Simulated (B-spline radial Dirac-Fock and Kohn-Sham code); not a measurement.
Bk⁴⁺: photoemission with 115 eV photons

System: the Bk⁴⁺ ion, 1s2 2s2 2p6 3s2 3p6 3d10 4s2 4p6 4d10 4f14 5s2 5p6 5d10 5f7 6s2 6p6.

Method: Dirac-Hartree-Slater photoionisation with all multipoles and Dirac-Fock thresholds. Computed with a radial atomic solver. The asymmetry parameter β is from the dipole term alone. Kinetic energies are from the vacuum level. Open shells are spread statistically over j, without multiplet splitting.

The last column is dσ/dΩ = σ/(4π) · [1 + β P₂(cos θ)] at θ = 90° from the polarisation vector of linearly polarised light.

| subshell | electrons | binding (eV) | kinetic (eV) | σ (kb) | β | dσ/dΩ (kb/sr) |
| --- | --- | --- | --- | --- | --- | --- |
| 5f5/2 | 3 | 53.80 | 61.20 | 3000 | 0.49 | 180 |
| 5f7/2 | 4 | 52.16 | 62.84 | 3640 | 0.53 | 212 |
| 6s | 2 | 107.1 | 7.93 | 85.3 | -0.82 | 9.56 |
| 6p1/2 | 2 | 80.93 | 34.07 | 324 | 1.66 | 4.43 |
| 6p3/2 | 4 | 66.31 | 48.69 | 258 | 0.19 | 18.6 |

Branching ratios of the spin-orbit partners (statistical value in brackets): 5f 1.21 (1.33), 6p 0.80 (2.00).

At such low photon energies correlation between channels can change these cross sections by tens of per cent.

Run: 14 s of CPU time on 1 thread of Intel(R) Xeon(R) Platinum 8259CL CPU @ 2.50GHz (shared host), peak memory 0.48 GiB.
